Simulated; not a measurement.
Program: an electronic-structure code.

input.yaml

```yaml
crystal:
  periodic: [false, false, false]
  atoms:
    - { symbol: "N", position_ang: [-1.082241, 2.244857, -0.382061] }
    - { symbol: Si, position_ang: [-0.870883, 0.541471, -0.163934] }
    - { symbol: C, position_ang: [0.286072, -0.070709, 1.240001] }
    - { symbol: C, position_ang: [0.744388, -1.417472, 0.599687] }
    - { symbol: Si, position_ang: [0.606396, -0.936794, -1.262074] }
    - { symbol: H, position_ang: [-1.982077, 2.624591, -0.656286] }
    - { symbol: H, position_ang: [-0.320445, 2.84608, -0.67769] }
    - { symbol: H, position_ang: [-2.247775, -0.024778, -0.028383] }
    - { symbol: H, position_ang: [1.14137, 0.625586, 1.310391] }
    - { symbol: H, position_ang: [-0.138602, -0.161093, 2.25374] }
    - { symbol: H, position_ang: [0.009639, -2.213453, 0.811512] }
    - { symbol: H, position_ang: [1.723524, -1.776601, 0.955072] }
    - { symbol: H, position_ang: [1.871372, -0.292127, -1.740466] }
    - { symbol: H, position_ang: [0.246363, -2.018657, -2.23051] }
basis:
  gaussian: { orbitals: def2-SVP }
hamiltonian:
  xc: b3lyp
  dispersion: d4
neb:
  order_check: false
  images: 7
  f_tol: 0.5
  max_iterations: 8
  initial_path: idpp
  final_atoms:
    - { symbol: "N", position_ang: [-1.10643158, 2.19331038, -0.58201218] }
    - { symbol: Si, position_ang: [-0.88065711, 0.52869813, -0.18057897] }
    - { symbol: C, position_ang: [0.29754192, -0.05744425, 1.22897484] }
    - { symbol: C, position_ang: [0.74808239, -1.41252185, 0.60004763] }
    - { symbol: Si, position_ang: [0.58690766, -0.95065816, -1.26410016] }
    - { symbol: H, position_ang: [-0.34062077, 2.79705119, -0.85912941] }
    - { symbol: H, position_ang: [-1.90906669, 2.72074245, -0.25662349] }
    - { symbol: H, position_ang: [-2.2488089, -0.03695057, 0.02743391] }
    - { symbol: H, position_ang: [1.1541431, 0.63887537, 1.27873922] }
    - { symbol: H, position_ang: [-0.11171663, -0.13977393, 2.24993155] }
    - { symbol: H, position_ang: [0.01533205, -2.20577164, 0.82853523] }
    - { symbol: H, position_ang: [1.73117352, -1.7694735, 0.94684125] }
    - { symbol: H, position_ang: [1.83953857, -0.30075472, -1.76576397] }
    - { symbol: H, position_ang: [0.21168348, -2.03442789, -2.22329643] }
  optimiser: cg
```

Run as:

```bash
$ dft run input.yaml --threads 2 --pin off --max-ram 3072MiB --backend cpu --events-out ev --progress --plain --runs-dir out
```

Does this input run?

The program refused the input.

```
Error: YAML parse error: error: line 44 column 14: unknown variant `cg`, expected one of quadratic_models, fire, lbfgs
  --> <input>:44:14
   |
42 |     - { symbol: H, position_ang: [1.83953857, -0.30075472, -1.76576397] }
43 |     - { symbol: H, position_ang: [0.21168348, -2.03442789, -2.22329643] }
44 |   optimiser: cg
   |              ^ unknown variant `cg`, expected one of quadratic_models, fire, lbfgs
```

The B3LYP-D4/def2-SVP path search behind this (14 atoms in its input) lasted 0.02 s of wall time on 2 threads of Arm Neoverse V1. The host was shared, so the time is rough. The program was a development build.
